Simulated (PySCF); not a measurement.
Isomers of CH12OSi5.

All values: PBE0/pcSseg-1 (PySCF) at GFN2-xTB geometries, gas phase, one conformer each.

(1) Rank by dipole moment, lowest first.
A. `[O:1]=[C:2]([SiH3:3])[SiH2:4][SiH2:5][SiH2:6][SiH3:7]` with O1–C2–Si4–Si5 28°, C2–Si4–Si5–Si6 -13°, Si4–Si5–Si6–Si7 60°
B. `[SiH3:1][O:2][CH2:3][SiH:4]1[SiH2:5][SiH2:6][SiH2:7]1` with Si1–O2–C3–Si4 180°, O2–C3–Si4–Si5 -47°, C3–Si4–Si5–Si6 96°, Si4–Si5–Si6–Si7 7°, Si5–Si6–Si7–Si4 -7°, C3–Si4–Si7–Si6 -97°
C. `[CH3:1][Si@H:2]1[SiH2:3][O:4][SiH2:5][SiH2:6][SiH2:7]1` with C1–Si2–Si3–O4 150°, Si2–Si3–O4–Si5 -52°, Si3–O4–Si5–Si6 42°, O4–Si5–Si6–Si7 -7°
D. `[SiH3:1][Si:2]1([SiH3:3])[CH2:4][O:5][SiH2:6][SiH2:7]1` with Si1–Si2–C4–O5 88°, Si2–C4–O5–Si6 44°, C4–O5–Si6–Si7 -30°, O5–Si6–Si7–Si2 4°
E. `[SiH3:1][O:2][Si@@H:3]1[SiH2:4][CH2:5][SiH2:6][SiH2:7]1` with Si1–O2–Si3–Si4 49°, O2–Si3–Si4–C5 -135°, Si3–Si4–C5–Si6 39°, Si4–C5–Si6–Si7 -40°, C5–Si6–Si7–Si3 21°

(2) Rank by HOMO energy, lowest first.
A. `[O:1]=[C:2]([SiH3:3])[SiH2:4][SiH2:5][SiH2:6][SiH3:7]` with O1–C2–Si4–Si5 28°, C2–Si4–Si5–Si6 -13°, Si4–Si5–Si6–Si7 60°
B. `[CH3:1][Si@@H:2]1[SiH2:3][SiH2:4][Si@H:5]([OH:6])[SiH2:7]1` with Si4–Si5–O6–H 66°, C1–Si2–Si3–Si4 -105°, Si2–Si3–Si4–Si5 3°, Si3–Si4–Si5–O6 89°, Si4–Si5–Si7–Si2 25°
C. `[CH3:1][Si@H:2]1[SiH2:3][Si@H:4]([O:5][SiH3:6])[SiH2:7]1` with Si3–Si4–O5–Si6 -49°
D. `[CH3:1][SiH:2]1[SiH2:3][SiH2:4][O:5][SiH2:6][SiH2:7]1` with C1–Si2–Si3–Si4 86°, Si2–Si3–Si4–O5 24°, Si3–Si4–O5–Si6 -44°, Si4–O5–Si6–Si7 46°

(3) Rank by the highest IAO charge on any atom, lowest value first.
A. `[SiH3:1][O:2][Si@@H:3]1[SiH2:4][CH2:5][SiH2:6][SiH2:7]1` with Si1–O2–Si3–Si4 49°, O2–Si3–Si4–C5 -135°, Si3–Si4–C5–Si6 39°, Si4–C5–Si6–Si7 -40°, C5–Si6–Si7–Si3 21°
B. `[O:1]=[C:2]([SiH3:3])[SiH2:4][SiH2:5][SiH2:6][SiH3:7]` with O1–C2–Si4–Si5 28°, C2–Si4–Si5–Si6 -13°, Si4–Si5–Si6–Si7 60°
C. `[CH3:1][Si@@H:2]1[SiH2:3][SiH2:4][Si@@H:5]([OH:6])[SiH2:7]1` with Si4–Si5–O6–H -65°, C1–Si2–Si3–Si4 -102°, Si2–Si3–Si4–Si5 -22°, Si3–Si4–Si5–O6 -87°, Si4–Si5–Si7–Si2 -11°
D. `[OH:1][Si@H:2]1[SiH2:3][CH2:4][SiH2:5][SiH2:6][SiH2:7]1` with H–O1–Si2–Si3 61°, O1–Si2–Si3–C4 62°, Si2–Si3–C4–Si5 66°, Si3–C4–Si5–Si6 -67°, C4–Si5–Si6–Si7 48°
E. `[CH3:1][SiH:2]1[SiH2:3][SiH2:4][O:5][SiH2:6][SiH2:7]1` with C1–Si2–Si3–Si4 86°, Si2–Si3–Si4–O5 24°, Si3–Si4–O5–Si6 -44°, Si4–O5–Si6–Si7 46°

Answers

(1) E (0.36 D), D (0.76 D), C (1.03 D), B (1.54 D), A (2.67 D).

(2) D (-7.53 eV), B (-7.41 eV), C (-7.13 eV), A (-6.84 eV).

(3) B (+0.557 e), D (+0.609 e), C (+0.629 e), E (+0.756 e), A (+0.886 e).

All values together:

| SMILES | μ (D) | HOMO (eV) | LUMO (eV) | lowest IAO charge (e) | highest IAO charge (e) | lowest Hirshfeld charge (e) | highest Hirshfeld charge (e) |
| --- | --- | --- | --- | --- | --- | --- | --- |
| C[SiH]1[SiH2][SiH2]O[SiH2][SiH2]1 | 1.07 | -7.53 | -1.06 | -0.896 (O) | +0.756 (Si) | -0.309 (O) | +0.317 (Si) |
| C[Si@H]1[SiH2][Si@H](O[SiH3])[SiH2]1 | 0.88 | -7.13 | -1.81 | -0.880 (O) | +0.884 (Si) | -0.308 (O) | +0.384 (Si) |
| C[Si@@H]1[SiH2][SiH2][Si@H](O)[SiH2]1 | 1.17 | -7.41 | -1.43 | -0.800 (O) | +0.627 (Si) | -0.315 (O) | +0.245 (Si) |
| C[Si@@H]1[SiH2][SiH2][Si@@H](O)[SiH2]1 | 0.85 | -7.42 | -1.47 | -0.797 (O) | +0.629 (Si) | -0.314 (O) | +0.246 (Si) |
| O=C([SiH3])[SiH2][SiH2][SiH2][SiH3] | 2.67 | -6.84 | -2.35 | -0.377 (O) | +0.557 (Si) | -0.140 (O) | +0.314 (Si) |
| C[Si@H]1[SiH2][Si@@H](O[SiH3])[SiH2]1 | 0.80 | -7.13 | -1.73 | -0.882 (O) | +0.879 (Si) | -0.308 (O) | +0.382 (Si) |
| [SiH3][Si]1([SiH3])CO[SiH2][SiH2]1 | 0.76 | -7.42 | -1.15 | -0.635 (O) | +0.743 (Si) | -0.231 (O) | +0.309 (Si) |
| C[Si@H]1[SiH2]O[SiH2][SiH2][SiH2]1 | 1.03 | -7.45 | -0.99 | -0.897 (O) | +0.757 (Si) | -0.311 (O) | +0.319 (Si) |
| [SiH3]O[Si@@H]1[SiH2]C[SiH2][SiH2]1 | 0.36 | -7.37 | -1.44 | -0.884 (O) | +0.886 (Si) | -0.309 (O) | +0.387 (Si) |
| [SiH3]OC[SiH]1[SiH2][SiH2][SiH2]1 | 1.54 | -7.44 | -1.28 | -0.653 (O) | +0.876 (Si) | -0.204 (O) | +0.383 (Si) |
| O[Si@H]1[SiH2]C[SiH2][SiH2][SiH2]1 | 1.69 | -7.60 | -1.07 | -0.801 (O) | +0.609 (Si) | -0.313 (O) | +0.244 (Si) |

Conformers: `[CH3:1][SiH:2]1[SiH2:3][SiH2:4][O:5][SiH2:6][SiH2:7]1` with C1–Si2–Si3–Si4 86°, Si2–Si3–Si4–O5 24°, Si3–Si4–O5–Si6 -44°, Si4–O5–Si6–Si7 46°; `[CH3:1][Si@H:2]1[SiH2:3][Si@H:4]([O:5][SiH3:6])[SiH2:7]1` with Si3–Si4–O5–Si6 -49°; `[CH3:1][Si@@H:2]1[SiH2:3][SiH2:4][Si@H:5]([OH:6])[SiH2:7]1` with Si4–Si5–O6–H 66°, C1–Si2–Si3–Si4 -105°, Si2–Si3–Si4–Si5 3°, Si3–Si4–Si5–O6 89°, Si4–Si5–Si7–Si2 25°; `[CH3:1][Si@@H:2]1[SiH2:3][SiH2:4][Si@@H:5]([OH:6])[SiH2:7]1` with Si4–Si5–O6–H -65°, C1–Si2–Si3–Si4 -102°, Si2–Si3–Si4–Si5 -22°, Si3–Si4–Si5–O6 -87°, Si4–Si5–Si7–Si2 -11°; `[O:1]=[C:2]([SiH3:3])[SiH2:4][SiH2:5][SiH2:6][SiH3:7]` with O1–C2–Si4–Si5 28°, C2–Si4–Si5–Si6 -13°, Si4–Si5–Si6–Si7 60°; `[CH3:1][Si@H:2]1[SiH2:3][Si@@H:4]([O:5][SiH3:6])[SiH2:7]1` with Si3–Si4–O5–Si6 49°, C1–Si2–Si3–Si4 101°, Si2–Si3–Si4–O5 -99°, Si3–Si4–Si7–Si2 -11°, C1–Si2–Si7–Si4 -101°; `[SiH3:1][Si:2]1([SiH3:3])[CH2:4][O:5][SiH2:6][SiH2:7]1` with Si1–Si2–C4–O5 88°, Si2–C4–O5–Si6 44°, C4–O5–Si6–Si7 -30°, O5–Si6–Si7–Si2 4°; `[CH3:1][Si@H:2]1[SiH2:3][O:4][SiH2:5][SiH2:6][SiH2:7]1` with C1–Si2–Si3–O4 150°, Si2–Si3–O4–Si5 -52°, Si3–O4–Si5–Si6 42°, O4–Si5–Si6–Si7 -7°; `[SiH3:1][O:2][Si@@H:3]1[SiH2:4][CH2:5][SiH2:6][SiH2:7]1` with Si1–O2–Si3–Si4 49°, O2–Si3–Si4–C5 -135°, Si3–Si4–C5–Si6 39°, Si4–C5–Si6–Si7 -40°, C5–Si6–Si7–Si3 21°; `[SiH3:1][O:2][CH2:3][SiH:4]1[SiH2:5][SiH2:6][SiH2:7]1` with Si1–O2–C3–Si4 180°, O2–C3–Si4–Si5 -47°, C3–Si4–Si5–Si6 96°, Si4–Si5–Si6–Si7 7°, Si5–Si6–Si7–Si4 -7°, C3–Si4–Si7–Si6 -97°; `[OH:1][Si@H:2]1[SiH2:3][CH2:4][SiH2:5][SiH2:6][SiH2:7]1` with H–O1–Si2–Si3 61°, O1–Si2–Si3–C4 62°, Si2–Si3–C4–Si5 66°, Si3–C4–Si5–Si6 -67°, C4–Si5–Si6–Si7 48°.

Timing: 10 timed runs behind this (PBE0/pcSseg-1 NMR shielding; inputs of 19 atoms) needed 38 s to 2.1 min of wall time each (median 47 s), on one thread of various AMD EPYC and Arm Neoverse processors. The hosts were shared with other jobs.
